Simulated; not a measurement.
All-electron atom: Cn in [Rn] 5f14 6d10 7s2 (a chosen configuration; the ground configuration is not known). All-electron calculation, scalar-relativistic Kohn-Sham, r2SCAN, spin-unpolarised, spherical densities, finite nucleus; meta-GGA in the generalised Kohn-Sham scheme; Fermi nuclear charge, rms radius 6.07 fm (estimated from 0.836 A^(1/3) + 0.57 fm). Program: a radial shooting solver on a logarithmic mesh with Libxc functionals.

Local quantities along the radius. ELF = 1/(1 + alpha^2) is the electron localisation function; alpha = (tau - tau_W)/tau_unif compares the Pauli kinetic energy density with that of the uniform gas. tau is taken from the large components.

```
   r/bohr * ELF (the largest magnitude, 1, reaches the edge; | marks zero)
0.0008349 |                                                      *
 0.001131 |                                                      *
 0.001546 |                                                      *
 0.002112 |                                                      *
 0.002885 |                                                      *
 0.003941 |                                                     *
 0.005385 |                                                   *
 0.007298 |                                            *
  0.00997 |                           *
  0.01362 |                 *
  0.01861 |                          *
  0.02542 |                                       *
  0.03473 |                                       *
  0.04707 |                       *
   0.0643 |                     *
  0.08784 |                                     *
     0.12 |                            *
   0.1639 |                    *
    0.224 |                                     *
   0.3035 |                         *
   0.4147 |                    *
   0.5665 |                                   *
    0.774 |                        *
    1.057 |                          *
    1.433 |                             *
    1.958 |                           *
    2.675 |                      *
    3.654 |           *
    4.992 | *
    6.819 *
```

On this mesh the ELF has minima near r = 0.014, 0.055, 0.14, 0.36, 0.90 bohr, which separate the shells, and maxima near 0.030 (0.76), 0.088 (0.68), 0.22 (0.70), 0.57 (0.65), 1.4 (0.55).

Self-consistent cycle (total energy in hartree, residual of the potential): 1: -46908.54428, 2e+01; 2: -46914.77404, 1e+01; 3: -46915.28009, 2e+00; 4: -46915.04220, 3e-01; 5: -46915.17858, 1e-02; 6: -46915.18357, 8e-03; 7: -46915.18571, 1e-03; 8: -46915.18567, 2e-04; 9: -46915.18571, 2e-04; 10: -46915.18571, 3e-06.

Cost: the run behind this took 0.26 s of wall time on one thread (processor not recorded).
